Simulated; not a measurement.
Results of a calculation; reference values are marked as such.
Task: Species: Bk0.25+. Configuration: [Rn] 5f9.25 7s1.5 (fractional occupations, a model configuration). Code: a radial shooting solver on a logarithmic mesh with Libxc functionals. Model: Dirac Kohn-Sham, LDA (Slater exchange, Perdew-Wang correlation), spin-unpolarised, spherical densities, point nucleus; open shells are shared between the two j in proportion to 2j + 1.

Spin-orbit splittings of the eigenvalues, e(l+1/2) - e(l-1/2), with zeta = 2 splitting/(2l+1) and mean radii in bohr:

| shell | occ. | splitting (eV) | zeta (eV) | <r> j=l-1/2 | <r> j=l+1/2 |
|---|---|---|---|---|---|
| 2p | 6 | 4997 | 3332 | 0.04177 | 0.05271 |
| 3p | 6 | 1168 | 778.3 | 0.1271 | 0.1467 |
| 3d | 10 | 229.2 | 91.70 | 0.1261 | 0.1318 |
| 4p | 6 | 312.7 | 208.5 | 0.2910 | 0.3291 |
| 4d | 10 | 56.33 | 22.53 | 0.3236 | 0.3346 |
| 4f | 14 | 15.33 | 4.380 | 0.3190 | 0.3244 |
| 5p | 6 | 79.17 | 52.78 | 0.6213 | 0.7023 |
| 5d | 10 | 11.75 | 4.699 | 0.7743 | 0.8025 |
| 5f | 9.25 | ? | ? | 1.244 | 1.308 |
| 6p | 6 | 12.05 | 8.037 | 1.496 | 1.780 |

Estimate the 5f splitting.

Result: 1.432 eV (zeta = 0.4091 eV).

Cost: the calculation behind this took 0.25 s (wall time) on one thread (processor not recorded).
